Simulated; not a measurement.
All-electron atom: V X in [Ne] 3s2 3p2 (the NIST ground configuration).

Method: Dirac Kohn-Sham, LDA (Slater exchange, Perdew-Wang correlation), spin-unpolarised, spherical densities, point nucleus; open shells are shared between the two j in proportion to 2j + 1; computed with a radial shooting solver on a logarithmic mesh with Libxc functionals.

Energy parts (hartree):
| part | energy |
|---|---|
| total | -916.83372 |
| kinetic | 926.80435 |
| electron-nucleus | -2076.93473 |
| Hartree | 270.35370 |
| exchange-correlation | -37.05704 |

Orbitals (lengths in bohr, moments of r in powers of bohr; r(max) is where P^2 peaks):
orbital,occ.,eigenvalue (hartree),r(max),<1/r>
1s1/2,2,-204.5007,0.04358,22.80
2s1/2,2,-29.65635,0.2554,4.831
2p1/2,2,-26.27269,0.2056,4.775
2p3/2,4,-26.00846,0.2079,4.709
3s1/2,2,-8.91662,0.7680,1.705
3p1/2,0.666667,-7.92430,0.7641,1.633
3p3/2,1.33333,-7.87843,0.7689,1.619
3d3/2,0,-6.36885,0.6822,1.460
3d5/2,0,-6.36223,0.6833,1.457
4s1/2,0,-4.07178,1.675,0.8349
4p1/2,0,-3.71111,1.735,0.8005
4p3/2,0,-3.69615,1.742,0.7958
4f5/2,0,-2.85837,1.497,0.6664
4f7/2,0,-2.85786,1.498,0.6662

The highest occupied level is 3p3/2 at -214.38 eV. Summed over all electrons, <r^2> = 4.044 bohr^2, which gives a Langevin (diamagnetic) susceptibility term of -3.2 x 10^-6 cm^3/mol. The density falls to 0.001 e/bohr^3 at r = 1.97 bohr. For comparison, the ionisation energy in NIST's Atomic Spectra Database is 230.5 eV (semi-empirical). In exact Kohn-Sham theory the highest level is minus the ionisation energy, but local and semilocal functionals leave it too shallow, through self-interaction and a potential that decays too fast; potentials with the right tail come closer.

Beside tabulated values, note that spin-unpolarised runs miss the spin-polarisation part of the exchange energy of open shells.

Cost: the run behind this took 0.09 s (wall time) on one thread (processor not recorded).
